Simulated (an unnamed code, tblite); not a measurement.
Isomers of Si₂C₄⁺ (doublet), found by a short tight-binding search and relaxed with PBE-D4/def2-SVP in the unnamed code.

The xTB rows come from tblite. LC-ωPBE has ω = 0.4 bohr⁻¹.

Run but left out: HF/def2-TZVPP, MP2/def2-TZVPP, CCSD/def2-TZVPP, CCSD(T)/def2-TZVPP (A: ⟨S²⟩ 1.77, where a pure state has 0.75).

A: At BLYP-D4/def2-TZVP the gap within one spin of the charge 1 doublet nearly closes, so an electron or hole may be smeared out by delocalisation error. At LC-ωPBE/def2-TZVP the charge 1 doublet is spin-contaminated (final ⟨S²⟩ up to 0.86, 0.75 for a pure state).

Other spin states weren't relaxed.

A:

```xyz
6

Si   -0.6563    3.6614    0.1361
Si    0.6576   -3.6609   -0.1448
C    -0.3414    1.9046    0.0738
C     0.3409   -1.9048   -0.0707
C    -0.1174    0.6533    0.0275
C     0.1166   -0.6537   -0.0219
```

B:

```xyz
6

Si    2.685    0.704    0.543
Si    1.128   -0.253   -1.411
C     0.941    0.341    0.472
C    -2.871   -0.484    0.219
C    -0.298   -0.013    0.134
C    -1.585   -0.294    0.043
```

Problem. Estimate their order by electronic energy at PBE0-D4/def2-TZVP, counted from the lowest.

Solution. A (0.00) < B (2.02), in eV.

Problem. Do the other levels pick the same lowest one?

Solution. All that were run do. Energies above each level's lowest (eV):

```tsv
level	A	B
GFN1-xTB	0.00	3.13
GFN2-xTB	0.00	3.59
PBE-D4/def2-TZVP	0.00	2.10
BLYP-D4/def2-TZVP	0.00	2.33
r2SCAN-D4/def2-TZVP	0.00	2.12
PBE0-D4/def2-TZVP	0.00	2.02
LC-ωPBE/def2-TZVP	0.00	1.99
```
Point groups (tolerance 0.1 Å): A D∞h, B Cs. Lower isomers may exist.

Time and hardware: timed runs behind this (inputs of 6 atoms), on Arm Neoverse V2. Of these: r2SCAN-D4/def2-TZVP single point in the unnamed code (2 runs), 8 to 64 s each on 4 threads. Each time covers all that its run computed. The hosts were shared with other jobs. The unnamed code was a development build.
